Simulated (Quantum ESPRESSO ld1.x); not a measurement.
Input file for ld1.x (Quantum ESPRESSO 7.5):

```
 &input
    zed=88.0,
    iswitch=1,
    rel=1,
    lsd=1,
    dft='PZ',
    config='[Xe] 4f14 5d10 6s1 6p4 6d1',
    verbosity='high',
    prefix='ld1',
    max_out_wfc=37,
    file_charge='ld1.rho',
 /
```

It prints:

```
     Program LD1 v.7.5 starts

     --------------------------- All-electron run ----------------------------

     scalar relativistic calculation

     atomic number is 88.00
     dft =PZ   lsd =1 sic =0 latt =0  beta=0.20 tr2=1.0E-14
     Exchange-correlation= PZ
                           (   1   1   0   0   0   0   0)
     mesh =2137 r(mesh) = 100.55081 a.u. xmin = -8.00 dx = 0.00800
     1 Ry =  13.60569312 eV, c = 137.03599908

     n l     nl                  e(Ry)          e(Ha)          e(eV)
     1 0     1S 1( 1.00)   -7659.161729120   -3829.580864560-104208.2040658
     2 0     2S 1( 1.00)   -1410.214346691    -705.107173345 -19186.9436387
     2 1     2P 1( 3.00)   -1188.621069759    -594.310534879 -16172.0135147
     3 0     3S 1( 1.00)    -352.125615801    -176.062807900  -4790.9130693
     3 1     3P 1( 3.00)    -289.912003681    -144.956001841  -3944.4537548
     4 0     4S 1( 1.00)     -88.673004906     -44.336502453  -1206.4576930
     4 1     4P 1( 3.00)     -68.321587716     -34.160793858   -929.5625561
     3 2     3D 1( 5.00)    -232.276561474    -116.138280737  -3160.2836151
     5 0     5S 1( 1.00)     -20.914547124     -10.457273562   -284.5569100
     5 1     5P 1( 3.00)     -14.807731683      -7.403865841   -201.4694531
     4 2     4D 1( 5.00)     -46.626199243     -23.313099622   -634.3817584
     4 3     4F 1( 7.00)     -23.160397932     -11.580198966   -315.1132669
     5 2     5D 1( 5.00)      -8.143693541      -4.071846771   -110.8005952
     6 0     6S 1( 1.00)      -5.465407944      -2.732703972    -74.3606633
     6 1     6P 1( 3.00)      -3.943164102      -1.971582051    -53.6494807
     6 2     6D 1( 1.00)      -2.345873233      -1.172936617    -31.9172313
     1 0     1S 2( 1.00)   -7659.150536061   -3829.575268030-104208.0517765
     2 0     2S 2( 1.00)   -1410.206743275    -705.103371637 -19186.8401890
     2 1     2P 2( 3.00)   -1188.612538485    -594.306269242 -16171.8974408
     3 0     3S 2( 1.00)    -352.118068721    -176.059034360  -4790.8103861
     3 1     3P 2( 3.00)    -289.904088806    -144.952044403  -3944.3460674
     4 0     4S 2( 1.00)     -88.661341657     -44.330670829  -1206.2990065
     4 1     4P 2( 3.00)     -68.309060837     -34.154530419   -929.3921193
     3 2     3D 2( 5.00)    -232.268688017    -116.134344008  -3160.1764912
     5 0     5S 2( 1.00)     -20.883887210     -10.441943605   -284.1397606
     5 1     5P 2( 3.00)     -14.771492582      -7.385746291   -200.9763950
     4 2     4D 2( 5.00)     -46.612447774     -23.306223887   -634.1946601
     4 3     4F 2( 7.00)     -23.145996860     -11.572998430   -314.9173303
     5 2     5D 2( 5.00)      -8.083508074      -4.041754037   -109.9817302
     6 0     6S 2( 0.00)      -5.286705703      -2.643352851    -71.9292954
     6 1     6P 2( 1.00)      -3.751295110      -1.875647555    -51.0389701
     6 2     6D 2( 0.00)      -2.190876291      -1.095438145    -29.8083905

     final scf error:  6.1E-15 reached in  24 iterations

     Etot =  -49913.238188 Ry,  -24956.619094 Ha, -679104.201556 eV
     Total magnetization:    4.00 Bohr mag.

     Ekin =   57736.532015 Ry,   28868.266008 Ha,  785545.536584 eV
     Encl = -125346.068601 Ry,  -62673.034301 Ha,-1705420.143561 eV
     Eh   =   18540.769774 Ry,    9270.384887 Ha,  252260.023814 eV
     Exc  =    -844.471376 Ry,    -422.235688 Ha,  -11489.618394 eV

     normalization and overlap integrals

     s(1S/1S) =  1.000000  <r> =   0.0146  <r2> =    0.0003  r(max) =   0.0088
     s(1S/2S) = -0.048484
     s(1S/3S) = -0.021237
     s(1S/4S) = -0.010712
     s(1S/5S) = -0.005239
     s(1S/6S) = -0.002349
     s(2S/2S) =  1.000000  <r> =   0.0612  <r2> =    0.0045  r(max) =   0.0515
     s(2S/3S) = -0.013881
     s(2S/4S) = -0.006660
     s(2S/5S) = -0.003220
     s(2S/6S) = -0.001440
     s(2P/2P) =  1.000000  <r> =   0.0564  <r2> =    0.0039  r(max) =   0.0436
     s(2P/3P) = -0.010592
     s(2P/4P) = -0.004835
     s(2P/5P) = -0.002221
     s(2P/6P) = -0.000939
     s(3S/3S) =  1.000000  <r> =   0.1579  <r2> =    0.0285  r(max) =   0.1458
     s(3S/4S) = -0.004922
     s(3S/5S) = -0.002289
     s(3S/6S) = -0.001016
     s(3P/3P) =  1.000000  <r> =   0.1612  <r2> =    0.0301  r(max) =   0.1482
     s(3P/4P) = -0.004072
     s(3P/5P) = -0.001800
     s(3P/6P) = -0.000756
     s(4S/4S) =  1.000000  <r> =   0.3440  <r2> =    0.1335  r(max) =   0.3271
     s(4S/5S) = -0.001656
     s(4S/6S) = -0.000717
     s(4P/4P) =  1.000000  <r> =   0.3690  <r2> =    0.1546  r(max) =   0.3460
     s(4P/5P) = -0.001328
     s(4P/6P) = -0.000546
     s(3D/3D) =  1.000000  <r> =   0.1463  <r2> =    0.0250  r(max) =   0.1204
     s(3D/4D) = -0.002992
     s(3D/5D) = -0.001145
     s(3D/6D) = -0.000440
     s(5S/5S) =  1.000000  <r> =   0.7304  <r2> =    0.5965  r(max) =   0.6884
     s(5S/6S) = -0.000460
     s(5P/5P) =  1.000000  <r> =   0.8242  <r2> =    0.7629  r(max) =   0.7639
     s(5P/6P) = -0.000340
     s(4D/4D) =  1.000000  <r> =   0.3844  <r2> =    0.1702  r(max) =   0.3516
     s(4D/5D) = -0.000938
     s(4D/6D) = -0.000354
     s(4F/4F) =  1.000000  <r> =   0.3876  <r2> =    0.1771  r(max) =   0.3069
     s(5D/5D) =  1.000000  <r> =   0.9898  <r2> =    1.1139  r(max) =   0.8822
     s(5D/6D) = -0.000207
     s(6S/6S) =  1.000000  <r> =   1.6051  <r2> =    2.8644  r(max) =   1.4839
     s(6P/6P) =  1.000000  <r> =   1.9032  <r2> =    4.0333  r(max) =   1.7553
     s(6D/6D) =  1.000000  <r> =   2.5233  <r2> =    7.1171  r(max) =   2.3040
     s(1S/1S) =  1.000000  <r> =   0.0146  <r2> =    0.0003  r(max) =   0.0088
     s(1S/2S) = -0.048484
     s(1S/3S) = -0.021237
     s(1S/4S) = -0.010712
     s(1S/5S) = -0.005240
     s(1S/6S) = -0.002376
     s(2S/2S) =  1.000000  <r> =   0.0612  <r2> =    0.0045  r(max) =   0.0515
     s(2S/3S) = -0.013881
     s(2S/4S) = -0.006660
     s(2S/5S) = -0.003221
     s(2S/6S) = -0.001457
     s(2P/2P) =  1.000000  <r> =   0.0564  <r2> =    0.0039  r(max) =   0.0436
     s(2P/3P) = -0.010592
     s(2P/4P) = -0.004835
     s(2P/5P) = -0.002223
     s(2P/6P) = -0.000939
     s(3S/3S) =  1.000000  <r> =   0.1579  <r2> =    0.0285  r(max) =   0.1458
     s(3S/4S) = -0.004922
     s(3S/5S) = -0.002290
     s(3S/6S) = -0.001028
     s(3P/3P) =  1.000000  <r> =   0.1612  <r2> =    0.0301  r(max) =   0.1482
     s(3P/4P) = -0.004072
     s(3P/5P) = -0.001802
     s(3P/6P) = -0.000756
     s(4S/4S) =  1.000000  <r> =   0.3440  <r2> =    0.1335  r(max) =   0.3271
     s(4S/5S) = -0.001656
     s(4S/6S) = -0.000725
     s(4P/4P) =  1.000000  <r> =   0.3689  <r2> =    0.1545  r(max) =   0.3460
     s(4P/5P) = -0.001330
     s(4P/6P) = -0.000545
     s(3D/3D) =  1.000000  <r> =   0.1463  <r2> =    0.0250  r(max) =   0.1204
     s(3D/4D) = -0.002993
     s(3D/5D) = -0.001151
     s(3D/6D) = -0.000420
     s(5S/5S) =  1.000000  <r> =   0.7301  <r2> =    0.5958  r(max) =   0.6884
     s(5S/6S) = -0.000465
     s(5P/5P) =  1.000000  <r> =   0.8230  <r2> =    0.7602  r(max) =   0.7639
     s(5P/6P) = -0.000340
     s(4D/4D) =  1.000000  <r> =   0.3844  <r2> =    0.1701  r(max) =   0.3516
     s(4D/5D) = -0.000943
     s(4D/6D) = -0.000338
     s(4F/4F) =  1.000000  <r> =   0.3876  <r2> =    0.1770  r(max) =   0.3069
     s(5D/5D) =  1.000000  <r> =   0.9841  <r2> =    1.1001  r(max) =   0.8822
     s(5D/6D) = -0.000199
     s(6S/6S) =  1.000000  <r> =   1.5980  <r2> =    2.8437  r(max) =   1.4839
     s(6P/6P) =  1.000000  <r> =   1.9101  <r2> =    4.0715  r(max) =   1.7414
     s(6D/6D) =  1.000000  <r> =   2.5912  <r2> =    7.5163  r(max) =   2.3412

     ------------------------ End of All-electron run ------------------------
```

Run on one thread of a shared host, so times are rough (Intel(R) Xeon(R) Processor @ 2.60GHz): 0.89 s of CPU time, 0.93 s wall, 24 iterations on 2137 mesh points.
